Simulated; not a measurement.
Relaxation of TiH3(CH3) (start shape: tetrahedral). Method: PBE/def2-TZVP, restricted.

Input:
```yaml
crystal:
  periodic: [false, false, false]
  atoms:
    - { symbol: Ti, position_ang: [0.4964, 0.8598, 0.351] }
    - { symbol: H, position_ang: [0.4964, 0.8598, 2.211] }
    - { symbol: H, position_ang: [2.25, 0.8598, -0.269] }
    - { symbol: H, position_ang: [-0.3804, 2.3784, -0.269] }
    - { symbol: C, position_ang: [-0.587, -1.0166, -0.415] }
    - { symbol: H, position_ang: [-0.1653, -1.3137, -1.3753] }
    - { symbol: H, position_ang: [-0.4619, -1.8275, 0.3026] }
    - { symbol: H, position_ang: [-1.6483, -0.8, -0.5363] }
basis:
  gaussian: { orbitals: def2-TZVP }
hamiltonian:
  xc: pbe
magnetization:
  spin_polarized: false
relax:
  f_tol: 0.004
  max_steps: 150
  escape_saddle: false
```

Output:

```
[...]
these checks for a lower state are left out or cut short: starts, cluster_reference, orbital_swaps, neighbouring_geometries, increment
integrals: 0.04 GiB planned
857 factors; their error is unknown
mean field: 0.29 GiB planned
mean field -24240.06196370 eV, -890.8058466620 hartree, gradient 7.3e-6 eV, S^2 0.000000; 0 other end points of the search recorded, 0 dependent functions left out
the calculation of the forces begins
reference -24240.06201591 eV, -890.8058485804 hartree; 17, 17 occupied and 95, 95 virtual orbitals, 857 factors
relax step   2: F+E_penalty+E_count = -24240.06196370 eV  Δ(F+E_penalty+E_count) = -5.554e-1 eV  max|allowed force component| = 5.163e-1 eV/Å  Δτ_max = 0.1950 Å  (32 SCF iters, accepted)
these checks for a lower state are left out or cut short: starts, cluster_reference, orbital_swaps, neighbouring_geometries, increment
integrals: 0.04 GiB planned
857 factors; their error is unknown
mean field: 0.29 GiB planned
mean field evaluation 32: about -24240.1197 eV, gradient 1.2e-3 eV
mean field -24240.11970163 eV, -890.8079684916 hartree, gradient 2.6e-5 eV, S^2 0.000000; 0 other end points of the search recorded, 0 dependent functions left out
the calculation of the forces begins
reference -24240.11975359 eV, -890.8079704013 hartree; 17, 17 occupied and 95, 95 virtual orbitals, 857 factors
relax step   3: F+E_penalty+E_count = -24240.11970163 eV  Δ(F+E_penalty+E_count) = -5.774e-2 eV  max|allowed force component| = 6.050e-2 eV/Å  Δτ_max = 0.1072 Å  (30 SCF iters, accepted)
these checks for a lower state are left out or cut short: starts, cluster_reference, orbital_swaps, neighbouring_geometries, increment
integrals: 0.04 GiB planned
857 factors; their error is unknown
mean field: 0.30 GiB planned
mean field -24240.12511071 eV, -890.8081672715 hartree, gradient 2.4e-5 eV, S^2 0.000000; 0 other end points of the search recorded, 0 dependent functions left out
the calculation of the forces begins
reference -24240.12516223 eV, -890.8081691651 hartree; 17, 17 occupied and 95, 95 virtual orbitals, 857 factors
relax step   4: F+E_penalty+E_count = -24240.12511071 eV  Δ(F+E_penalty+E_count) = -5.409e-3 eV  max|allowed force component| = 2.271e-1 eV/Å  Δτ_max = 0.1081 Å  (30 SCF iters, accepted)
these checks for a lower state are left out or cut short: starts, cluster_reference, orbital_swaps, neighbouring_geometries, increment
integrals: 0.04 GiB planned
857 factors; their error is unknown
mean field: 0.29 GiB planned
mean field -24240.11372181 eV, -890.8077487373 hartree, gradient 7.5e-6 eV, S^2 0.000000; 0 other end points of the search recorded, 0 dependent functions left out
the calculation of the forces begins
reference -24240.11377329 eV, -890.8077506291 hartree; 17, 17 occupied and 95, 95 virtual orbitals, 857 factors
relax step   5: F+E_penalty+E_count = -24240.11372181 eV  Δ(F+E_penalty+E_count) = +1.139e-2 eV  max|allowed force component| = 4.565e-1 eV/Å  Δτ_max = 0.1246 Å  (31 SCF iters, rejected (line search))
these checks for a lower state are left out or cut short: starts, cluster_reference, orbital_swaps, neighbouring_geometries, increment
integrals: 0.04 GiB planned
857 factors; their error is unknown
mean field: 0.29 GiB planned
mean field -24240.12989336 eV, -890.8083430309 hartree, gradient 1.5e-5 eV, S^2 0.000000; 0 other end points of the search recorded, 0 dependent functions left out
the calculation of the forces begins
reference -24240.12994482 eV, -890.8083449219 hartree; 17, 17 occupied and 95, 95 virtual orbitals, 857 factors
relax step   6: F+E_penalty+E_count = -24240.12989336 eV  Δ(F+E_penalty+E_count) = -4.783e-3 eV  max|allowed force component| = 5.987e-2 eV/Å  Δτ_max = 0.0623 Å  (31 SCF iters, accepted)
these checks for a lower state are left out or cut short: starts, cluster_reference, orbital_swaps, neighbouring_geometries, increment
integrals: 0.04 GiB planned
857 factors; their error is unknown
mean field: 0.30 GiB planned
mean field -24240.13170237 eV, -890.8084095108 hartree, gradient 2.0e-5 eV, S^2 0.000000; 0 other end points of the search recorded, 0 dependent functions left out
the calculation of the forces begins
reference -24240.13175384 eV, -890.8084114024 hartree; 17, 17 occupied and 95, 95 virtual orbitals, 857 factors
relax step   7: F+E_penalty+E_count = -24240.13170237 eV  Δ(F+E_penalty+E_count) = -1.809e-3 eV  max|allowed force component| = 1.499e-1 eV/Å  Δτ_max = 0.0950 Å  (30 SCF iters, accepted)
these checks for a lower state are left out or cut short: starts, cluster_reference, orbital_swaps, neighbouring_geometries, increment
integrals: 0.04 GiB planned
857 factors; their error is unknown
mean field: 0.29 GiB planned
mean field evaluation 64: about -24240.1492 eV, gradient 9.4e-1 eV
mean field -24240.13336080 eV, -890.8084704567 hartree, gradient 1.4e-5 eV, S^2 0.000000; 0 other end points of the search recorded, 0 dependent functions left out
the calculation of the forces begins
reference -24240.13341216 eV, -890.8084723443 hartree; 17, 17 occupied and 95, 95 virtual orbitals, 857 factors
relax step   8: F+E_penalty+E_count = -24240.13336080 eV  Δ(F+E_penalty+E_count) = -1.658e-3 eV  max|allowed force component| = 5.700e-2 eV/Å  Δτ_max = 0.0235 Å  (32 SCF iters, accepted)
these checks for a lower state are left out or cut short: starts, cluster_reference, orbital_swaps, neighbouring_geometries, increment
integrals: 0.04 GiB planned
857 factors; their error is unknown
mean field: 0.29 GiB planned
mean field -24240.13405229 eV, -890.8084958688 hartree, gradient 1.4e-5 eV, S^2 0.000000; 0 other end points of the search recorded, 0 dependent functions left out
the calculation of the forces begins
reference -24240.13410369 eV, -890.8084977575 hartree; 17, 17 occupied and 95, 95 virtual orbitals, 857 factors
relax step   9: F+E_penalty+E_count = -24240.13405229 eV  Δ(F+E_penalty+E_count) = -6.915e-4 eV  max|allowed force component| = 2.882e-3 eV/Å  Δτ_max = 0.0263 Å  (32 SCF iters, accepted)
these checks for a lower state are left out or cut short: starts, cluster_reference, orbital_swaps, neighbouring_geometries, increment
integrals: 0.04 GiB planned
857 factors; their error is unknown
mean field: 0.29 GiB planned
mean field -24240.13427404 eV, -890.8085040179 hartree, gradient 1.4e-5 eV, S^2 0.000000; 0 other end points of the search recorded, 0 dependent functions left out
the calculation of the forces begins
reference -24240.13432542 eV, -890.8085059060 hartree; 17, 17 occupied and 95, 95 virtual orbitals, 857 factors
relax step  10: F+E_penalty+E_count = -24240.13427404 eV  Δ(F+E_penalty+E_count) = -2.217e-4 eV  max|allowed force component| = 1.298e-2 eV/Å  Δτ_max = 0.0343 Å  (31 SCF iters, accepted)
these checks for a lower state are left out or cut short: starts, cluster_reference, orbital_swaps, neighbouring_geometries, increment
integrals: 0.04 GiB planned
857 factors; their error is unknown
mean field: 0.29 GiB planned
mean field -24240.13429474 eV, -890.8085047786 hartree, gradient 1.4e-5 eV, S^2 0.000000; 0 other end points of the search recorded, 0 dependent functions left out
the calculation of the forces begins
reference -24240.13434612 eV, -890.8085066669 hartree; 17, 17 occupied and 95, 95 virtual orbitals, 857 factors
relax step  11: F+E_penalty+E_count = -24240.13429474 eV  Δ(F+E_penalty+E_count) = -2.070e-5 eV  max|allowed force component| = 1.715e-3 eV/Å  Δτ_max = 0.0119 Å  (33 SCF iters, accepted)
integrals: 0.04 GiB planned
857 factors; their error is unknown
mean field: 0.29 GiB planned
mean field evaluation 96: about -24237.3480 eV, gradient 3.2e1 eV
mean field -24240.13429474 eV, -890.8085047786 hartree, gradient 3.6e-5 eV, S^2 0.000000; 1 other end points of the search recorded, 0 dependent functions left out
the calculation of the forces begins
reference -24240.13434612 eV, -890.8085066669 hartree; 17, 17 occupied and 95, 95 virtual orbitals, 857 factors
Total energy: -24240.13434612 eV, -890.8085066669 hartree
Atom 0 at     0.446282     0.773267     0.315716 Å, force     0.000212    -0.001715    -0.000840 eV/Å
Atom 1 at     0.644724     0.619684     2.017310 Å, force    -0.000677     0.000352     0.000778 eV/Å
Atom 2 at     1.973560     0.868076    -0.469675 Å, force     0.000310    -0.000146    -0.000569 eV/Å
Atom 3 at    -0.521605     2.143044    -0.065432 Å, force    -0.000458     0.000743     0.000313 eV/Å
Atom 4 at    -0.509985    -0.883130    -0.360517 Å, force     0.000028    -0.000273    -0.000135 eV/Å
Atom 5 at     0.138313    -1.393936    -1.093351 Å, force     0.000462     0.000310    -0.000168 eV/Å
Atom 6 at    -0.714971    -1.549817     0.494912 Å, force     0.000312     0.000107     0.000540 eV/Å
Atom 7 at    -1.456418    -0.577189    -0.838963 Å, force    -0.000189     0.000621     0.000080 eV/Å
Dipole moment:    -0.128273    -0.221726    -0.090480 e Å
```

Vibrations at the relaxed geometry, end of the output:

```
Total energy: -24240.13435038 eV, -890.8085068234 hartree
Atom 0 at     0.446282     0.773267     0.315716 Å, force     0.000223    -0.001673    -0.000819 eV/Å
Atom 1 at     0.644724     0.619684     2.017310 Å, force    -0.000676     0.000346     0.000782 eV/Å
Atom 2 at     1.973560     0.868076    -0.469675 Å, force     0.000288    -0.000162    -0.000570 eV/Å
Atom 3 at    -0.521605     2.143044    -0.065432 Å, force    -0.000451     0.000731     0.000315 eV/Å
Atom 4 at    -0.509985    -0.883130    -0.360517 Å, force     0.000009    -0.000316    -0.000144 eV/Å
Atom 5 at     0.138314    -1.393936    -1.093350 Å, force     0.000467     0.000309    -0.000166 eV/Å
Atom 6 at    -0.714971    -1.549817     0.494912 Å, force     0.000338     0.000141     0.000537 eV/Å
Atom 7 at    -1.456419    -0.577189    -0.838963 Å, force    -0.000198     0.000624     0.000065 eV/Å
Dipole moment:    -0.128273    -0.221726    -0.090481 e Å
Vibrations: 126.64 269.20 269.31 463.87 463.87 487.39 582.69 583.01 602.14 1065.34 1340.89 1340.92 1655.49 1655.55 1688.72 2927.41 3031.97 3032.01 cm⁻¹, zero-point energy 1.338189 eV
```

Outcome: the intended bonds are there, in a shape that is tetrahedral; minimum. Bonds are judged by distance (1.2 times the sum of covalent radii, 1.32 for bridging hydrogen, 1.5 where pieces are held stiffly; atoms across a flat four-ring of two O, N, S or halogen bridges, and doubly bridged s-block atoms, are not joined).
